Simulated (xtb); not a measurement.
AlF4 (SMILES [F][Al-]([F])([F])[F]), charge -1, singlet, at a GFN2-xTB geometry (such geometries of metal compounds can be far from the true shape).

xtb was given this input:
```
$ xtb coord --gfn 0 --chrg -1 --json

# file coord
$coord
     -0.0000000000       0.0000000000      -0.0000000000  al
      2.9986151847      -0.5662249504      -0.8997070361  f
      0.0000252845       1.5045576673       2.8032271977  f
     -1.4357333316       1.8189729833      -2.1798586111  f
     -1.5629071565      -2.7573057190       0.2763384685  f
$end
```

Problem. Estimate the partial charges in atom order that GFN0-xTB in xtb returns for this input.

Solution. Al1 0.37, F2 -0.34, F3 -0.34, F4 -0.34, F5 -0.34

Problem. Estimate the HOMO-LUMO gap that GFN0-xTB returns for this input.

Solution. 9.51 eV

Problem. Estimate the total energy that GFN0-xTB returns for this input.

Solution. -18.4860 Eh
